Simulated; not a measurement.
Reaction (redistribution): `CC[SiH2]S` + `[CH3][AlH][O][SiH2][SiH3]` → `[SiH3][SiH2]O[SiH2]S` + `C[CH2][AlH][CH3]`

Program: an electronic-structure code. Geometries: PBE0-D4/def2-TZVP. ΔE: electronic, gas phase. CCSD(T)/CBS is the MP2 limit (def2-TZVPP, def2-QZVPP) plus CCSD(T) − MP2 in def2-TZVPP, frozen cores. Functionals use def2-TZVPP. B3LYP here is the variant with VWN-RPA as its local correlation; programs differ in this. Each species was taken in one conformer, which may not be the lowest.

`CC[SiH2]S`:

Cartesian coordinates in Å:
```
C 0.436 -1.020 -1.331
C -0.340 0.087 -0.621
Si 0.322 0.453 1.091
S -0.729 2.040 2.074
H 1.487 -0.751 -1.461
H 0.406 -1.956 -0.767
H 0.024 -1.223 -2.323
H -0.313 1.017 -1.200
H -1.397 -0.183 -0.528
H 0.279 -0.786 1.915
H 1.725 0.939 1.026
H -1.900 1.382 2.124
```

`[CH3][AlH][O][SiH2][SiH3]`:

Cartesian coordinates in Å:
```
C -0.038 1.050 -2.094
Al -0.214 -0.872 -1.873
O -0.161 -1.515 -0.307
Si -0.035 -1.440 1.314
Si 0.200 0.779 2.047
H -0.085 1.356 -3.142
H -0.829 1.581 -1.554
H 0.912 1.407 -1.682
H -0.406 -1.916 -3.045
H -1.247 -2.037 1.944
H 1.144 -2.232 1.767
H 1.420 1.403 1.460
H -0.974 1.599 1.633
H 0.312 0.837 3.531
```

`[SiH3][SiH2]O[SiH2]S`:

```xyz
13

Si    0.245   -2.210   -0.268
Si   -1.246   -0.542    0.436
O    -0.452    0.805    0.964
Si    0.771    1.779    0.497
S     0.828    2.066   -1.615
H     1.125   -2.633    0.855
H    -0.529   -3.391   -0.739
H     1.100   -1.718   -1.382
H    -2.161   -0.175   -0.679
H    -2.070   -1.031    1.572
H     0.590    3.069    1.198
H     2.080    1.158    0.810
H    -0.282    2.824   -1.650
```

`C[CH2][AlH][CH3]`:

Cartesian coordinates in Å:
```
C -1.116 -0.919 -1.060
C 0.269 -1.241 -0.501
Al 1.104 0.119 0.641
C 0.232 1.817 1.062
H -1.843 -0.747 -0.261
H -1.104 -0.013 -1.672
H -1.511 -1.725 -1.686
H 0.241 -2.178 0.071
H 0.970 -1.455 -1.321
H 2.550 -0.179 1.247
H -0.758 1.921 0.610
H 0.845 2.660 0.724
H 0.122 1.940 2.145
```

(1) Is it downhill or uphill in electronic energy at CCSD(T)/CBS, and by how much? (An estimate is asked.)

(2) What do these levels give: PBE, PBE0, B3LYP, CCSD/def2-TZVPP, HF/def2-QZVPP, MP2/CBS(def2)? (An estimate is asked.)

Largest T1 diagnostic among the species: 0.012.

Results:

(1) The calculation gave: Uphill: ΔE = +14.8 kcal/mol.

(2) The calculation gave: PBE 14.9, PBE0 14.9, B3LYP 15.1, CCSD/def2-TZVPP 15.2, HF/def2-QZVPP 14.7, MP2/CBS(def2) 15.0 kcal/mol.

Wall times of runs on species here (12 to 14 atoms): PBE0-D4/def2-TZVPP single point (4 runs), 2 to 6 s each; MP2/def2-QZVPP single point (4 runs), 16 to 41 s each; PBE0-D4/def2-TZVP relaxation (4 runs), 26 s to 2.1 min each; PBE0-D4/def2-TZVP vibrational analysis (2 runs), 2 to 2.6 min each; CCSD(T)/def2-TZVPP single point (4 runs), 52 s to 18 min each. They ran on 4 threads of various Arm Neoverse and Intel Xeon processors. The hosts were shared with other jobs. The program was a development build.
